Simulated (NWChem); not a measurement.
Molecule: BH$_{2}$OCl$_{3}$; SMILES of its parts ClB(Cl)Cl.O

```xyz
7

B      0.0445    -0.0003    -0.0857
Cl    -0.8585    -1.5259     0.3467
Cl     1.7931    -0.0119     0.3016
Cl    -0.8383     1.5370     0.3469
O     -0.0644     0.0005    -1.7385
H     -0.5871     0.7909    -1.9630
H     -0.5974    -0.7830    -1.9630
```
Atoms are numbered in this order, from 1.

All runs: NWChem. Pople sets run with spherical d functions. Coordinates come from a PBE0/def2-SVP optimisation. B3LYP is NWChem's, with the RPA form of VWN correlation. Atomic charges in e: unrestrained fits to the electrostatic potential beside Mulliken populations; buried atoms are poorly determined by the fit.

For level B3LYP/def2-SVP:

| Property | Value |
|---|---|
| ESP B1 | 0.32 |
| Mulliken B1 | 0.06 |
| ESP O5 | -0.46 |
| Mulliken O5 | -0.05 |

### Question
Estimate the same quantities for level Hartree-Fock/6-31G*.

### Answer
The ESP B1 is 0.63 and the Mulliken B1 is 0.40. The ESP O5 comes out as -0.59. The Mulliken O5 is -0.85.
